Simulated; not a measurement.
Problem. Ds XXXV, configuration [Xe] 4f14 5d8. Method: non-relativistic Kohn-Sham, r2SCAN, spin-polarised, spherical densities, point nucleus; open shells are filled with parallel spins first (spin-orbit coupling, left out, can overturn this in heavy ions); meta-GGA in the generalised Kohn-Sham scheme; relativity is left out, which matters for an element this heavy; computed with a radial shooting solver on a logarithmic mesh with Libxc functionals. Some entries of the table are withheld. Estimate them.

| orbital | occ. | eigenvalue (hartree) | <1/r> (bohr^-1) | <r> (bohr) |
|---|---|---|---|---|
| 1s up | 1 | -5393.225 | 109.4 | 0.01373 |
| 1s down | 1 | -5393.224 | 109.4 | 0.01373 |
| 2s up | 1 | -1003.176 | 26.16 | 0.05709 |
| 2s down | 1 | -1003.117 | 26.16 | 0.05709 |
| 2p up | 3 | -977.0102 | 26.20 | 0.04805 |
| 2p down | 3 | -976.9666 | 26.20 | 0.04805 |
| 3s up | 1 | -296.8099 | 10.49 | 0.1400 |
| 3s down | 1 | -296.7935 | 10.49 | 0.1400 |
| 3p up | 3 | -283.6042 | 10.45 | 0.1322 |
| 3p down | 3 | -283.5883 | 10.45 | 0.1322 |
| 3d up | 5 | -258.9827 | 10.42 | 0.1138 |
| 3d down | 5 | -258.9491 | 10.42 | 0.1138 |
| 4s up | 1 | -109.1545 | 4.965 | 0.2876 |
| 4s down | 1 | -109.1420 | 4.964 | 0.2876 |
| 4p up | 3 | -102.6490 | 4.896 | 0.2845 |
| 4p down | 3 | -102.6294 | 4.895 | 0.2844 |
| 4d up | 5 | -90.47097 | 4.771 | 0.2753 |
| 4d down | 5 | -90.43588 | 4.770 | 0.2753 |
| 4f up | 7 | -73.48845 | 4.596 | 0.2530 |
| 4f down | 7 | -73.44990 | 4.596 | 0.2530 |
| 5s up | 1 | -51.32322 | 2.590 | 0.5356 |
| 5s down | 1 | -51.14643 | 2.589 | 0.5357 |
| 5p up | 3 | -48.31762 | 2.529 | 0.5426 |
| 5p down | 3 | -48.14119 | 2.528 | 0.5428 |
| 5d up | 5 | -42.81565 | 2.410 | 0.5559 |
| 5d down | 3 | -42.64090 | 2.410 | 0.5561 |
| 5f up | 0 | -35.60460 | (1) | 0.5746 |
| 5f down | 0 | -35.44076 | (2) | 0.5748 |
| 6s up | 0 | -29.41148 | 1.563 | 0.8854 |
| 6s down | 0 | -29.31869 | 1.559 | 0.8874 |
| 6p up | 0 | -27.93851 | (3) | 0.9059 |
| 6p down | 0 | -27.85085 | (4) | 0.9081 |

Solution. 
(1) 5f up <1/r> (bohr^-1): 2.227
(2) 5f down <1/r> (bohr^-1): 2.228
(3) 6p up <1/r> (bohr^-1): 1.521
(4) 6p down <1/r> (bohr^-1): 1.517

Timing: the calculation behind this took 0.22 s (wall time) on one thread (processor not recorded).
